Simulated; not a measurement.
C2H, doublet (typed; the unrestricted solution is spin-contaminated), geometry from GFN2-xTB.

The input:
Input:
```yaml
crystal:
  periodic: [false, false, false]
  atoms:
    - {symbol: C, position_ang: [-0.00000000, -0.00000000, -0.46866096]}
    - {symbol: C, position_ang: [0.00000000, 0.00000000, 0.72327087]}
    - {symbol: H, position_ang: [-0.00000000, -0.00000000, -1.52765945]}
basis:
  gaussian:
    orbitals: cc-pVQZ
magnetization: {spin_polarized: true, initial_magnetization: 1}
correlation: {method: mp2}
```

**Question.** What does this run give for the number of basis functions, MP2 correlation energy, SCF-reference <S^2>?

**Answer.** 
```yaml
number_of_basis_functions: 140
MP2 correlation energy: -0.2601 Eh
SCF-reference <S^2>: 1.080
```
